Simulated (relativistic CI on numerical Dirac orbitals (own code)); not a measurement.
**Energy levels of Rf86+**

These numbers are calculated, not measured: Dirac-Coulomb-Breit CI, KLI orbitals optimised for each configuration, a model potential for QED, unscaled Slater integrals (own radial code, finite nucleus).

Configuration list (outside the closed core [Ne]): 3s²3p⁶, 3s²3p⁵3d, 3s3p⁶3d, 3s²3p⁵4s, 3s²3p⁵4p, 3s²3p⁵4d, 3s²3p⁵4f, 3s3p⁶4s, 3s3p⁶4p, 3p⁶3d4p, 3s3p⁶4d, 3s3p⁶4f, 3s²3p⁵5s, 3s²3p⁵5p, 3s²3p⁵5d, 3s²3p⁵5f, 3s²3p⁵5g, 3s²3p⁵6s, 3s3p⁶5s, 3s²3p⁵6p, 3s²3p⁵6d, 3s3p⁶5p, 3p⁶3d², 3p⁵3d³, 3p⁵3d²4s, 3p⁵3d²4p, 3p⁵3d²4d, 3p⁵3d²4f, 3p⁶3d4s, 3p⁵3d4s², 3p⁵3d4s4p, 3p⁵3d4s4d, 3p⁵3d4s4f. Double excitations out of closed p, d and f shells are left out; levels of such configurations are missing from the list, as are those of other unlisted configurations, and high levels can miss mixing partners. These lack a partner that the ground configuration has and come out too high: 3s²3p⁵5s, 3s²3p⁵5p, 3s²3p⁵5d, 3s²3p⁵5f, 3s²3p⁵5g.

| No. | Configuration | Term | J | E (eV) | % | Lifetime (s) | jj configuration (%) |
| --- | --- | --- | --- | --- | --- | --- | --- |
| 1 | 3s²3p⁶ | ¹S | 0 | 0.00 | 100 |  | closed (100) |
| 2 | 3s²3p⁵3d | ³P° | 0 | 373.10 | 100 |  | 3p3/2^3 3d3/2 (100) |
| 3 | 3s²3p⁵3d | ³P° | 1 | 392.71 | 59 | 2.85e-11 | 3p3/2^3 3d3/2 (99) |
| 4 | 3s²3p⁵3d | ³F° | 3 | 394.14 | 54 | 1.34e-01 | 3p3/2^3 3d3/2 (100) |
| 5 | 3s²3p⁵3d | ³D° | 2 | 401.92 | 53 | 1.74e-04 | 3p3/2^3 3d3/2 (100) |
| 6 | 3s²3p⁵3d | ³F° | 4 | 760.03 | 100 | 3.67e-09 | 3p3/2^3 3d5/2 (100) |
| 7 | 3s²3p⁵3d | ¹D° | 2 | 769.75 | 47 | 3.36e-09 | 3p3/2^3 3d5/2 (100) |
| 8 | 3s²3p⁵3d | ³D° | 3 | 786.40 | 71 | 3.18e-09 | 3p3/2^3 3d5/2 (100) |
| 9 | 3s²3p⁵3d | ¹P° | 1 | 831.82 | 59 | 1.79e-13 | 3p3/2^3 3d5/2 (99) |
| 10 | 3s²3p⁵3d | ³F° | 2 | 2316.21 | 74 | 1.49e-11 | 3p1/2 3p3/2^4 3d3/2 (100) |
| 11 | 3s²3p⁵3d | ³D° | 1 | 2376.33 | 48 | 1.37e-14 | 3p1/2 3p3/2^4 3d3/2 (100) |
| 12 | 3s²3p⁵3d | ³P° | 2 | 2697.55 | 47 | 1.47e-11 | 3p1/2 3p3/2^4 3d5/2 (100) |
| 13 | 3s3p⁶3d | ³D | 1 | 2702.61 | 100 | 8.26e-15 | 3s 3d3/2 (100) |
| 14 | 3s²3p⁵3d | ³F° | 3 | 2704.86 | 44 | 1.46e-11 | 3p1/2 3p3/2^4 3d5/2 (100) |
| 15 | 3s3p⁶3d | ³D | 2 | 2714.62 | 64 | 8.14e-15 | 3s 3d3/2 (100) |
| 16 | 3s3p⁶3d | ³D | 3 | 3079.17 | 100 | 8.22e-15 | 3s 3d5/2 (100) |
| 17 | 3s3p⁶3d | ¹D | 2 | 3102.59 | 64 | 8.25e-15 | 3s 3d5/2 (100) |
| 18 | 3s²3p⁵4s | ³P° | 2 | 5009.59 | 100 | 1.61e-12 | 3p3/2^3 4s (100) |
| 19 | 3s²3p⁵4s | ¹P° | 1 | 5016.18 | 66 | 5.15e-15 | 3p3/2^3 4s (100) |
| 20 | 3s²3p⁵4p | ³P | 1 | 5156.79 | 50 | 9.16e-15 | 3p3/2^3 4p1/2 (100) |
| 21 | 3s²3p⁵4p | ³D | 2 | 5158.76 | 50 | 9.17e-15 | 3p3/2^3 4p1/2 (100) |
| 22 | 3p⁶3d² | ³F | 2 | 5430.78 | 69 |  | 3d3/2^2 (100) |
| 23 | 3p⁶3d² | ³P | 0 | 5471.77 | 63 |  | 3d3/2^2 (100) |
| 24 | 3p⁶3d² | ³F | 3 | 5801.65 | 100 |  | 3d3/2 3d5/2 (100) |
| 25 | 3p⁵3d³(2D) | ³D° | 2 | 5810.08 | 28 |  | 3p3/2^3 3d3/2^3 (100) |
| 26 | 3p⁶3d² | ³P | 2 | 5818.56 | 50 |  | 3d3/2 3d5/2 (100) |
| 27 | 3p⁵3d³(2D) | ³P° | 1 | 5822.19 | 25 |  | 3p3/2^3 3d3/2^3 (99) |
| 28 | 3p⁶3d² | ¹G | 4 | 5822.69 | 77 |  | 3d3/2 3d5/2 (100) |
| 29 | 3p⁵3d³(2D) | ³F° | 3 | 5824.81 | 26 |  | 3p3/2^3 3d3/2^3 (100) |
| 30 | 3p⁵3d³(2D) | ³P° | 0 | 5825.65 | 52 |  | 3p3/2^3 3d3/2^3 (100) |
| 31 | 3p⁶3d² | ³P | 1 | 5828.39 | 100 |  | 3d3/2 3d5/2 (100) |
| 32 | 3s²3p⁵4p | ³D | 3 | 5909.46 | 100 | 1.60e-14 | 3p3/2^3 4p3/2 (100) |
| 33 | 3s²3p⁵4p | ¹P | 1 | 5909.47 | 56 | 1.61e-14 | 3p3/2^3 4p3/2 (100) |
| 34 | 3s²3p⁵4p | ³P | 2 | 5919.18 | 67 | 1.55e-14 | 3p3/2^3 4p3/2 (100) |
| 35 | 3s²3p⁵4p | ¹S | 0 | 5952.36 | 65 | 1.73e-14 | 3p3/2^3 4p3/2 (100) |
| 36 | 3s²3p⁵4d | ³P° | 0 | 6081.34 | 100 | 7.42e-14 | 3p3/2^3 4d3/2 (100) |
| 37 | 3s²3p⁵4d | ³P° | 1 | 6089.14 | 57 | 9.79e-15 | 3p3/2^3 4d3/2 (100) |
| 38 | 3s²3p⁵4d | ³F° | 3 | 6089.64 | 53 | 7.21e-14 | 3p3/2^3 4d3/2 (100) |
| 39 | 3s²3p⁵4d | ³D° | 2 | 6096.03 | 54 | 7.04e-14 | 3p3/2^3 4d3/2 (100) |
| 40 | 3p⁵3d³(4F) | ⁵F° | 3 | 6165.33 | 38 |  | 3p3/2^3 3d3/2^2 3d5/2 (100) |
| 41 | 3p⁵3d³(4F) | ⁵G° | 4 | 6173.44 | 33 |  | 3p3/2^3 3d3/2^2 3d5/2 (100) |
| 42 | 3p⁵3d³(2P) | ³P° | 2 | 6176.90 | 22 |  | 3p3/2^3 3d3/2^2 3d5/2 (100) |
| 43 | 3p⁵3d³(2G) | ³H° | 6 | 6182.11 | 41 |  | 3p3/2^3 3d3/2^2 3d5/2 (100) |
| 44 | 3p⁵3d³(4F) | ⁵D° | 2 | 6183.80 | 39 |  | 3p3/2^3 3d3/2^2 3d5/2 (99) |
| 45 | 3p⁵3d³(2F) | ³G° | 5 | 6184.41 | 34 |  | 3p3/2^3 3d3/2^2 3d5/2 (100) |

Energies count from the lowest computed level; ° marks odd parity; lifetimes are radiative, by E1, M1, E2, M2, E3 decay to levels of this space only; some are left blank where a channel outside the calculation adds to the decay or the decay crosses a small, uncertain gap. Percentages are summed over parent terms; the parents shown are those of the largest component, closed shells are left out there. Filled j subshells are mostly left out of the jj labels.

The mean weight of the leading LS term, summed over parents, in these 45 levels is 62 %, and that of the leading jj configuration (from the same eigenvectors) 100 %, so jj coupling describes them better and the LS labels are nominal.

At this charge energies of transitions that change n are usually good to better than 1 %, and those within a shell (Δn = 0) to a few per cent.

LS names give the leading component of a level, which can be under half, so a name can repeat, a term be missing and a line seem to break the LS rules.

Time and hardware: the run behind this took 4.5 s of wall time on one thread of Arm Neoverse V1. The host was shared with other jobs.
